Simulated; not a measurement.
Effect of the nuclear size on the bohrium ion Bh11+, [Rn] 5f10. Method: Dirac Kohn-Sham, BLYP, spin-unpolarised, spherical densities, finite nucleus; open shells fill j = l - 1/2 first; Fermi nuclear charge, rms radius 5.97 fm; computed with a radial shooting solver on a logarithmic mesh with Libxc functionals. The rms radius is varied about that value; shifts are against it.

rms radius (fm) = 5.3043: total energy shift (eV) -340; density at nucleus (e/bohr^3) 2.476e+07; 1s1/2 shift (meV) -124000; 2s1/2 shift (meV) -24900; 5p1/2 shift (meV) -65.3; 6s1/2 shift (meV) -127; 6p1/2 shift (meV) -13.8; 6p3/2 shift (meV) 8.05; 7s1/2 (empty) shift (meV) -39.5
rms radius (fm) = 5.6268: total energy shift (eV) -177; density at nucleus (e/bohr^3) 2.358e+07; 1s1/2 shift (meV) -64700; 2s1/2 shift (meV) -13000; 5p1/2 shift (meV) -34.0; 6s1/2 shift (meV) -65.8; 6p1/2 shift (meV) -7.20; 6p3/2 shift (meV) 4.19; 7s1/2 (empty) shift (meV) -20.6
rms radius (fm) = 5.9733: total energy shift (eV) 0; density at nucleus (e/bohr^3) 2.245e+07; 1s1/2 shift (meV) 0.000; 2s1/2 shift (meV) 0.000; 5p1/2 shift (meV) 0.000; 6s1/2 shift (meV) 0.000; 6p1/2 shift (meV) 0.000; 6p3/2 shift (meV) 0.000; 7s1/2 (empty) shift (meV) 0.000
rms radius (fm) = 6.4452: total energy shift (eV) 244; density at nucleus (e/bohr^3) 2.109e+07; 1s1/2 shift (meV) 89200; 2s1/2 shift (meV) 17900; 5p1/2 shift (meV) 47.1; 6s1/2 shift (meV) 90.7; 6p1/2 shift (meV) 9.98; 6p3/2 shift (meV) -5.79; 7s1/2 (empty) shift (meV) 28.4
rms radius (fm) = 7.377: total energy shift (eV) 736; density at nucleus (e/bohr^3) 1.886e+07; 1s1/2 shift (meV) 269000; 2s1/2 shift (meV) 53800; 5p1/2 shift (meV) 143; 6s1/2 shift (meV) 273; 6p1/2 shift (meV) 30.2; 6p3/2 shift (meV) -17.4; 7s1/2 (empty) shift (meV) 85.3

Slopes of the eigenvalues against <r^2> in GHz/fm^2, as finite differences over the two radii next to the reference (eigenvalue slopes, not the field-shift constants of lines): 1s1/2 3770000, 2s1/2 754000, 5p1/2 1990, 6s1/2 3830, 6p1/2 420, 6p3/2 -244, 7s1/2 (empty) 1200.

Time and hardware: 5 timed runs behind this took 0.25 to 0.26 s of wall time each (median 0.26 s), on one thread (processor not recorded).
